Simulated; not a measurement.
Ionisation ladder of polonium, from Po66+ to Po83+. Each ion is in the ground configuration listed by NIST, and IE = E(next ion) - E(this ion), with E = 0 for the bare nucleus. All-electron calculation, Dirac Kohn-Sham, exchange-only PBE, spin-unpolarised, spherical densities, finite nucleus; open shells fill j = l - 1/2 first; Fermi nuclear charge, rms radius 5.5628 fm. Program: a radial shooting solver on a logarithmic mesh with Libxc functionals.

| species | configuration | E (hartree) | IE, Delta-SCF (eV) | -e(HOMO) (eV) | HOMO | <r> HOMO (bohr) | IE, NIST (eV) | kind | error (eV) |
|---|---|---|---|---|---|---|---|---|---|
| Po66+ | [Ar] | -17291.1594 | 7817.6 | 7745.7 | 3p3/2 | 0.162 | 7810 | theory | +7.6 |
| Po67+ | [Ne] 3s2 3p5 | -17003.8664 | 7961.9 | 7889.7 | 3p3/2 | 0.161 | 7950 | theory | +11.9 |
| Po68+ | [Ne] 3s2 3p4 | -16711.2729 | 8106.5 | 8034.1 | 3p3/2 | 0.160 | 8100 | theory | +6.5 |
| Po69+ | [Ne] 3s2 3p3 | -16413.3656 | 8251.3 | 8178.9 | 3p3/2 | 0.159 | 8240 | theory | +11.3 |
| Po70+ | [Ne] 3s2 3p2 | -16110.1372 | 9082.5 | 9003.1 | 3p1/2 | 0.146 | 9050 | theory | +32.5 |
| Po71+ | [Ne] 3s2 3p1 | -15776.3627 | 9241.1 | 9161.8 | 3p1/2 | 0.145 | 9220 | theory | +21.1 |
| Po72+ | [Ne] 3s2 | -15436.7595 | 9585.4 | 9512.6 | 3s1/2 | 0.155 | 9550 | theory | +35.4 |
| Po73+ | [Ne] 3s1 | -15084.5020 | 9731.4 | 9658.2 | 3s1/2 | 0.154 | 9710 | theory | +21.4 |
| Po74+ | [Ne] | -14726.8793 | 20711 | 20518 | 2p3/2 | 0.0608 | 20670 | theory | +41.1 |
| Po75+ | [He] 2s2 2p5 | -13965.7600 | 21098 | 20905 | 2p3/2 | 0.0605 | 21050 | theory | +48.5 |
| Po76+ | [He] 2s2 2p4 | -13190.4047 | 21487 | 21293 | 2p3/2 | 0.0602 | 21470 | theory | +17.4 |
| Po77+ | [He] 2s2 2p3 | -12400.7590 | 21877 | 21682 | 2p3/2 | 0.0599 | 21860 | theory | +17.2 |
| Po78+ | [He] 2s2 2p2 | -11596.7869 | 24961 | 24731 | 2p1/2 | 0.0510 | 24860 | theory | +100.6 |
| Po79+ | [He] 2s2 2p1 | -10679.5010 | 25419 | 25190 | 2p1/2 | 0.0507 | 25360 | theory | +58.8 |
| Po80+ | [He] 2s2 | -9745.3764 | 26085 | 25905 | 2s1/2 | 0.0622 | 25990 | theory | +95.2 |
| Po81+ | [He] 2s1 | -8786.7631 | 26437 | 26264 | 2s1/2 | 0.0619 | 26390.4 | theory | +46.7 |
| Po82+ | [He] | -7815.2166 | 105629 | 104876 | 1s1/2 | 0.0155 | 105064.3 | theory | +564.7 |
| Po83+ | 1s1 | -3933.4210 | 107034 | 106370 | 1s1/2 | 0.0154 | 106983.4 | theory | +50.4 |

Reference values: NIST Atomic Spectra Database (exp. = measured, semi-emp. = semi-empirical, theory = theoretical value adopted there). The ionisation energy per charge of the ion left behind rises most, in proportion, at Po82+ ([He]), from 322.40 to 1272.6 eV. Spin polarisation and multiplet splitting are left out, so open shells lie too high by an amount that depends on their filling.

Beside tabulated values, note that spin-unpolarised runs miss the spin-polarisation part of the exchange energy of open shells.

Time and hardware: 18 timed runs behind this needed 0.01 to 0.05 s of wall time each (median 0.03 s), on one thread (processor not recorded).
